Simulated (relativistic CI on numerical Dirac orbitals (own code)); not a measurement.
# U80+: sensitivity of the levels to the model

Base calculation: Dirac-Coulomb-Breit CI, orbitals from a KLI potential per configuration, model QED (radiative potential, 1s self-energy scaled to tabulated hydrogen-like ionisation energies), unscaled Slater integrals.

Configuration list (outside the closed core [Ne]): 3s2, 3s 3p, 3p2, 3s 3d, 3d2, 3p 3d, 3p 4s, 3d 4s, 3s 4s, 3s 4p, 3s 4d, 3s 4f, 3s 5s, 3s 5p, 4s2, 3s 5d, 3s 5f, 3s 5g, 3s 6s, 3s 6p, 3s 6d. Levels of other configurations are missing.

Variants: (1) valence Slater integrals scaled by 0.9; (2) Breit term removed. Shifts of the energy above 3s2 1S_0, in eV, for the lowest level and the first level of each name with at least 55 % of one term (blank where a level changes its place among those of its configuration and J or its character, or is not in the variant):

```csv
Level,Base,Δ(1),Δ(2)
3s2 1S_0,0.00,0.00,0.00
3s 3p 3P°_0,201.91,+1.14,-9.65
3s 3p 3P°_1,224.01,-1.00,-8.74
3p2 3P_0,478.45,-1.72,-19.57
3s 3p 3P°_2,1269.22,+1.20,+1.79
3s 3p 1P°_1,1318.70,-3.59,+1.20
3p2 3P_1,1525.79,+0.33,-8.48
3s 3d 3D_1,1550.53,-0.08,+3.67
3p 3d 3F°_2,1766.22,+1.84,-5.08
3s 3d 3D_3,1776.75,-0.03,+9.58
3s 3d 1D_2,1799.03,-2.53,+8.59
3p2 3P_2,2601.61,-0.45,+2.69
3p2 1S_0,2627.98,-2.74,+1.41
3p 3d 3P°_0,2866.55,-1.39,+3.42
3p 3d 3P°_1,2866.76,-1.53,+4.80
3p 3d 3F°_4,3064.10,+1.39,+10.99
3p 3d 3D°_3,3102.48,-2.52,+10.57
3p 3d 1P°_1,3119.89,-4.17,+8.82
3d2 3F_2,3120.13,-0.06,+7.51
3d2 3P_0,3156.83,-3.51,+5.09
3d2 3F_3,3340.76,+0.51,+12.82
3d2 1G_4,3359.94,-1.54,+14.69
```

At this charge energies of transitions that change n are usually good to better than 1 %, and those within a shell (Δn = 0) to a few per cent.

Ionisation energy from one configuration of each of the two ions, the ground ones as tabulated or assumed: base 11985.2 eV; Breit term removed 11999.5 eV. The NIST ASD value (theoretical) is 11990 ± 150 eV.

LS names give the leading component of a level, which can be under half, so a name can repeat, a term be missing and a line seem to break the LS rules.

Cost: 3 timed runs behind this needed 0.45 to 1.3 s of wall time each, on one thread (processor not recorded).
